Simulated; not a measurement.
The gradient vanishes at this geometry of GeH5Si.

```xyz
7

Si    -1.3070    -0.0001     0.5541
Ge     0.9679     0.0000    -0.1745
H     -2.0668     1.2231     0.1382
H     -2.0670    -1.2229     0.1375
H      1.9377     0.0005     1.0320
H      1.2677    -1.2613    -1.0222
H      1.2674     1.2606    -1.0231
```
Charge 0, spin multiplicity 2.

Q: Minimum or saddle, according to PBE/def2-TZVP, unrestricted as run?

A: First-order saddle, 111i cm⁻¹. Vibrational wavenumbers (cm⁻¹): 111i, 342, 369, 411, 519, 555, 759, 837, 855, 886, 2064, 2080, 2081, 2130, 2161. The lowest imaginary mode moves mainly H4, H3, H7, H6, H5. Stepping along it and relaxing lowers the energy by 2.28 kJ/mol: the bonds are kept (that point against this one: another conformation, H–Ge–Si–H torsions 57/58/63/177° against 2/117/123°), and the point group is then Cs (minimum). At the final point <S²> = 0.75.
